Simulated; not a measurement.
Reaction (cleavage of the Si–Al bond): `O=[CH][Al]([OH])[SiH3]` + `O[SiH](O)S` → `O[SiH](O)S[SiH3]` + `O=[CH][AlH][OH]`

Gas-phase electronic energies from the program, PBE0-D4/def2-TZVP geometries. CCSD(T)/CBS adds triple-zeta CCSD(T) − MP2 to the extrapolated MP2 energy (def2 sets, frozen cores). Each species was taken in one conformer, which may not be the lowest.

```tsv
species	CCSD(T)/CBS(def2) energy (Eh)
`O=[CH][Al]([OH])[SiH3]`	-722.51980
`O[SiH](O)S`	-839.74481
`O[SiH](O)S[SiH3]`	-1130.04940
`O=[CH][AlH][OH]`	-432.23688
```

Task: Work out ΔE.

Result: ΔE = (-1130.04940) + (-432.23688) − (-722.51980) − (-839.74481) = -0.02167 Eh = -0.59 eV.

Task: What do rigid-rotor, harmonic-oscillator terms from PBE0-D4/def2-TZVP frequencies (298.15 K, 1 bar) make of the CCSD(T)/CBS value? (Estimate.)

Result: The calculation gave: ΔZPE = +0.01 eV, ΔH = -0.60 eV, ΔS = -12 J/(mol·K), ΔG = -0.56 eV. Modes under 50 cm⁻¹ make the entropy rough.

Largest T1 diagnostic among the species: 0.016.

From PBE to PBE0 (25 % exact exchange), in def2-TZVPP and without D4, ΔE moves by −0.05 eV. The D4 term adds −0.06 eV with B3LYP and −0.03 eV with PBE0; it sums over pairs of atoms, weighted by their polarisabilities, and B3LYP, whose exchange is more repulsive, gets the larger term. Leaving LDA and LC-ωPBE aside and taking each functional with its dispersion term where it has one, the values, not all of them listed here, spread over 0.18 eV, from B97M-V to PBE-D4.

B3LYP here is the variant with VWN-RPA as its local correlation; programs differ in this.

Wall times of runs on species here (7 to 11 atoms): PBE-D4/def2-TZVPP single point (4 runs), 2 to 2.9 s each; PBE0-D4/def2-TZVPP single point (4 runs), 2.3 to 4 s each; PBE0-D4/def2-TZVP relaxation (4 runs), 21 to 73 s each; PBE0-D4/def2-TZVP vibrational analysis (4 runs), 73 s to 2.9 min each. They ran on 2 to 4 threads of Arm Neoverse V1 (where recorded). Some hosts were shared, so the times are rough. The program was a development build.
